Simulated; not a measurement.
Calculated with an electronic-structure code (gas phase, PBE0-D4/def2-TZVP geometries, no zero-point term in ΔE). CCSD(T)/CBS is the MP2 limit (def2-TZVPP, def2-QZVPP) plus CCSD(T) − MP2 in def2-TZVPP, frozen cores. Functionals use def2-TZVPP. B3LYP here is the variant with VWN-RPA as its local correlation; programs differ in this. HSE06 is defined as in plane-wave codes. Elements past krypton have def2 core potentials. For Br, Cd outer-core shells are correlated without core-valence functions, which leaves a few kJ/mol of doubt a bond. Scalar relativity is left out up to krypton. One conformer a species, not always the lowest.

`[NH2][Cd][Br]` + `[NH2][Zn][NH2]` → `[NH2][Cd][NH2]` + `[NH2][Zn][Br]`  (redistribution)

```csv
level,ΔE (kJ/mol),difference from CCSD(T)/CBS
PBE-D4,21.1,0.0
revPBE-D4,20.0,-1.1
BLYP-D4,21.4,0.3
r2SCAN-D4,22.7,1.6
B97M-V,23.5,2.4
PBE0-D4,22.5,1.4
B3LYP-D4,22.8,1.7
r2SCAN0-D4,23.5,2.4
BHLYP-D4,24.9,3.8
CAM-B3LYP-D4,24.6,3.5
ωB97X-V,23.9,2.8
ωB97M-V,24.0,2.9
B2PLYP,22.5,1.4
PBE-QIDH,22.6,1.5
PBE,21.2,0.1
revPBE,20.6,-0.5
BLYP,21.7,0.6
r2SCAN,22.7,1.6
PBE0,22.6,1.5
B3LYP,23.0,1.9
r2SCANh,23.1,2.0
r2SCAN0,23.5,2.4
HSE06,22.4,1.3
BHLYP,24.7,3.6
CAM-B3LYP,24.7,3.6
LC-ωPBE,26.2,5.1
RPA@PBE/def2-TZVPP,18.9,-2.2
HF/def2-SVP,22.6,1.5
CCSD/def2-SVP,12.3,-8.8
CCSD(T)/def2-SVP,10.3,-10.8
HF/def2-TZVPP,26.6,5.5
MP2/def2-TZVPP,20.0,-1.1
SCS-MP2/def2-TZVPP,20.2,-0.9
CCSD/def2-TZVPP,21.0,-0.1
CCSD(T)/def2-TZVPP,19.9,-1.2
HF/def2-QZVPP,25.7,4.6
MP2/def2-QZVPP,20.3,-0.8
SCS-MP2/def2-QZVPP,20.6,-0.5
HF/CBS(def2),25.5,4.4
CCSD/CBS(def2),22.2,1.1
CCSD(T)/CBS,21.1,0
```

Largest T1 diagnostic among the species: 0.015.

At CCSD(T), def2-SVP lies −10.8 kJ/mol from the extrapolated value and def2-TZVPP −1.2 kJ/mol. In def2-TZVPP, CCSD(T) changes the Hartree–Fock value by −6.7 kJ/mol (the triples alone add −1.1 kJ/mol) and MP2 by −6.6 kJ/mol.

Wall-clock times of runs on species here (5 to 7 atoms): revPBE-D4/def2-TZVPP single point (4 runs), 1.1 to 2.1 s each; CAM-B3LYP-D4/def2-TZVPP single point (4 runs), 1.5 to 3.9 s each; wB97X-V/def2-TZVPP single point (4 runs), 3.7 to 8.5 s each; PBE0-D4/def2-TZVP vibrational analysis (4 runs), 21 to 88 s each. They ran on 2 to 4 threads of Arm Neoverse V2 (where recorded). Some hosts were shared, and the program was a development build.
